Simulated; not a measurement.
A set of 12 reactions (substitution), with CCSD(T)/CBS values in kJ/mol:

```
                                                                              reaction     ΔE
                      `C[CH2][In]([SH])[N](C)C` + `CCO` → `CCOCC` + `C[N](C)[InH][SH]`   47.2
                                 `OC/N=C\F` + `C1N[SiH2]O1` → `OCN1CO[SiH2]1` + `N=CF`   -5.7
`[CH3][Ge]([CH3])([CH3])[Br]` + `O[SiH](O)O` → `CO[SiH](O)O` + `[CH3][GeH]([CH3])[Br]`   99.1
          `C#C[Si](C#C)(C#C)C#C` + `CN[SiH2]F` → `C#CN(C)[SiH2]F` + `C#C[SiH](C#C)C#C`   87.5
                      `C[SiH2]B(C)C` + `[NH2][Zn][OH]` → `C[O][Zn][NH2]` + `CB[SiH2]C`  119.1
                                             `O=COB(O)S` + `CBO` → `CBOC=O` + `OB(O)S`   21.2
                 `C=CC(=C)[SiH3]` + `N[SiH2][AlH2]` → `C=CN[SiH2][AlH2]` + `C=C[SiH3]`  -23.8
                                           `NC(F)CO` + `O[SiH3]` → `OCO[SiH3]` + `NCF`   48.2
                    `C#CC(=C)SC` + `[OH][GeH2][SiH3]` → `C#C[O][GeH2][SiH3]` + `C=CSC`   69.5
                                       `C#CC[SiH2]C` + `N=CO` → `C#COC=N` + `C[SiH2]C`   95.8
                                              `CCCS` + `[SH][Au]` → `C[S][Au]` + `CCS`   15.0
                     `BO[SiH](C)Br` + `[OH][GaH][OH]` → `C[O][GaH][OH]` + `BO[SiH2]Br`  120.3
```

Computed with an electronic-structure code on PBE0-D4/def2-TZVP structures; ΔE is electronic, products minus reactants. CCSD(T)/CBS adds triple-zeta CCSD(T) − MP2 to the extrapolated MP2 energy (def2 sets, frozen cores). This one scheme is used for every species. Functionals use def2-TZVPP. B3LYP here is the variant with VWN-RPA as its local correlation; programs differ in this. Elements past krypton have def2 core potentials. For Au, Br, Ga, Ge, In outer-core shells are correlated without core-valence functions, which leaves a few kJ/mol of doubt a bond. Scalar relativity is left out up to krypton. One conformer a species, not always the lowest.

(1) Give the mean, mean absolute and largest difference (level minus CCSD(T)/CBS, kJ/mol) for: PBE-D4, r2SCAN-D4, PBE0-D4, B3LYP-D4, ωB97X-V, PBE, r2SCAN, PBE0, HF/def2-TZVPP, CCSD/def2-TZVPP, CCSD(T)/def2-TZVPP, HF/def2-QZVPP, SCS-MP2/def2-QZVPP, HF/CBS(def2). (Estimate.)

The largest T1 diagnostic in the set is 0.025, for `[SH][Au]` (customary mark 0.02).

CCSD(T)/CBS is a level of theory with its own doubt, and the functionals carry their triple-zeta basis error, so these figures describe this set and don't rank the functionals.

Results:

(1) The calculation gave: 
```json
{"level": "PBE-D4", "mean": "-7.3", "mean absolute": "8.2", "largest": "-19.5"}
{"level": "r2SCAN-D4", "mean": "-5.6", "mean absolute": "6.5", "largest": "-18.2"}
{"level": "PBE0-D4", "mean": "-5.8", "mean absolute": "6.2", "largest": "-16.5"}
{"level": "B3LYP-D4", "mean": "-7.2", "mean absolute": "7.5", "largest": "-12.3"}
{"level": "ωB97X-V", "mean": "-7.0", "mean absolute": "7.9", "largest": "-15.2"}
{"level": "PBE", "mean": "-8.0", "mean absolute": "9.3", "largest": "-18.4"}
{"level": "r2SCAN", "mean": "-5.9", "mean absolute": "6.8", "largest": "-17.8"}
{"level": "PBE0", "mean": "-6.5", "mean absolute": "7.1", "largest": "-16.2"}
{"level": "HF/def2-TZVPP", "mean": "-9.5", "mean absolute": "14.0", "largest": "-25.6"}
{"level": "CCSD/def2-TZVPP", "mean": "-2.5", "mean absolute": "3.6", "largest": "-6.5"}
{"level": "CCSD(T)/def2-TZVPP", "mean": "-2.2", "mean absolute": "2.7", "largest": "-4.8"}
{"level": "HF/def2-QZVPP", "mean": "-9.6", "mean absolute": "14.2", "largest": "-25.5"}
{"level": "SCS-MP2/def2-QZVPP", "mean": "-0.1", "mean absolute": "2.3", "largest": "5.2"}
{"level": "HF/CBS(def2)", "mean": "-9.7", "mean absolute": "14.2", "largest": "-25.5"}
```

Wall-clock times of runs on species here (3 to 19 atoms): PBE-D4/def2-TZVPP single point (48 runs), 0.8 to 20 s each on 2 to 4 threads, plus one NVIDIA H100 GPU for 5 of the runs; B3LYP-D4/def2-TZVPP single point (48 runs), 0.95 to 15 s each on 2 to 4 threads, plus one NVIDIA H100 GPU for 5 of the runs; wB97X-V/def2-TZVPP single point (48 runs), 2.1 to 16 s each on 2 to 4 threads, plus one NVIDIA H100 GPU for 5 of the runs; MP2/def2-QZVPP single point (42 runs), 4.1 to 47 s each on 2 to 4 threads, plus one NVIDIA H100 GPU for 6 of the runs; CCSD(T)/def2-TZVPP single point (46 runs), 5.5 s to 16 min each on 2 to 4 threads, plus one NVIDIA H100 GPU for 8 of the runs; CCSD(T)/def2-QZVPP single point (4 runs), 4.1 s to 9.2 min each on 2 threads, plus one NVIDIA H100 GPU for 2 of the runs. They ran on various AMD EPYC, Arm Neoverse and Intel Xeon processors (where recorded). Some hosts and some GPUs were shared with other jobs. The program was a development build.
